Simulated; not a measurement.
Results of a calculation; reference values are marked as such.
Spin polarisation of the 5p1 shell in Te3+. Start: [Kr] 4d10 5s2 5p(up 0.5, down 0.5); electrons of 5p are moved from spin down to spin up, other shells keep equal spins. Level of theory: non-relativistic Kohn-Sham, PBE, spin-polarised, spherical densities, point nucleus (a radial shooting solver on a logarithmic mesh with Libxc functionals). Estimate the energy gained and the exchange splitting at a moment of 1 Bohr magnetons.

Answer. At moment 1 the spin-polarisation energy is -0.263 eV and the 5p exchange splitting 1.051 eV, that is 1.051 eV per Bohr magneton; E = -I m^2/4 would give I = 1.052 eV.

Time and hardware: of two timed runs behind this, the shorter needed 0.21 s of wall time and the longer 0.22 s, on one thread (processor not recorded).
